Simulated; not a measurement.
Ideal-gas functions of `[AlH]1[SiH2][AsH]1` at 600 K and 1 bar, from a frequency run at PBE0-D4/def2-TZVP.

Molar mass 134.02 g/mol, point group C1 (symmetry number 1), electronic degeneracy 1, moments of inertia 95.325, 155.243, 240.928 u Å². Harmonic wavenumbers (cm⁻¹, unscaled): 274, 297, 321, 377, 403, 448, 478, 500, 619, 707, 922, 1949, 1978, 2205, 2227.

Use S(trans) = R[1.5 ln M + 2.5 ln T − 1.1517]; rotational temperatures θ = 24.2544 K / I; S(rot) = R[ln(√π/σ · √(T³/θAθBθC)) + 1.5]; for each mode x = 1.438777 ν̃/T, S = R[x/(eˣ − 1) − ln(1 − e⁻ˣ)] and H = RT x/(eˣ − 1); 1 cm⁻¹ = 0.0119627 kJ/mol; R = 8.31446 J/(mol·K).

**Question.** By hand: the entropy, in J/(mol·K).

**Answer.** Translation 184.5. Rotation: θ = 0.2544, 0.1562, 0.1007 K, giving 120.0. Vibration, mode by mode: 11.95, 11.31, 10.69, 9.43, 8.91, 8.11, 7.62, 7.29, 5.75, 4.85, 3.23, 0.44, 0.42, 0.27, 0.25, in all 90.5. Electronic 0.0. Sum 395.0 J/(mol·K).

**Question.** By hand: H − E and G − E in kJ/mol, counted from the electronic energy.

**Answer.** Zero-point energy ½ × 13705 × 0.0119627 = 82.0; thermal vibration 30.4; translation, rotation and pV give 4 RT = 20.0. H − E = 132.4 kJ/mol, and G − E = 132.4 − 600 × 395.0/1000 = -104.6 kJ/mol.

Vibration gives 23 % of the entropy. The sum counts one conformer and one mirror image; others add a mixing term.

Wall times of runs on this molecule (7 atoms): PBE0-D4/def2-TZVP relaxation, 17 s; PBE0-D4/def2-TZVP vibrational analysis, 77 s. They ran on 2 threads of Intel Xeon Platinum 8488C. The hosts were shared, so the times are rough. The program was a development build.
